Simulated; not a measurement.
All-electron atom: the rhenium ion Re4+ in [Xe] 4f14 5d3. Calculated with a radial shooting solver on a logarithmic mesh with Libxc functionals: non-relativistic Kohn-Sham, PBE, spin-unpolarised, spherical densities, point nucleus; relativity is left out, which matters for an element this heavy.

Normalised radial functions P(r) = r R(r), r in bohr:

```
   r/bohr * 4p, o 4d, + 5p (the largest magnitude, 1.53, reaches the edge; | marks zero, & curves that meet)
 0.002081                             &
 0.003205                             &
 0.004897                             &*
 0.007483                             o+*
  0.01153                             o+ *
  0.01761                             |o+   *
  0.02691                             | o +     *
  0.04146                             |    &      *
  0.06335                             |  +    * o
   0.0968                        *  + |              o
   0.1491            *         +      |             o
   0.2278                        * o +|
   0.3482     o                       |        +             *
   0.5363   o                         |  +                       *
   0.8195               + o           |         *
    1.252           +               o |*
    1.929                     +       &
    2.947                            +&
    4.504                             &
```

4p: eigenvalue -461.20 eV, 2 radial nodes at r = 0.0836, 0.245 bohr, <r> = 0.488 bohr, 90 % of the charge inside 0.707 bohr. 4d: eigenvalue -303.43 eV, 1 radial node at r = 0.217 bohr, <r> = 0.502 bohr, 90 % of the charge inside 0.751 bohr. 5p: eigenvalue -87.027 eV, 3 radial nodes at r = 0.0828, 0.236, 0.582 bohr, <r> = 1.23 bohr, 90 % of the charge inside 1.77 bohr.

Time and hardware: the run behind this needed 0.16 s of wall time on one thread (processor not recorded).
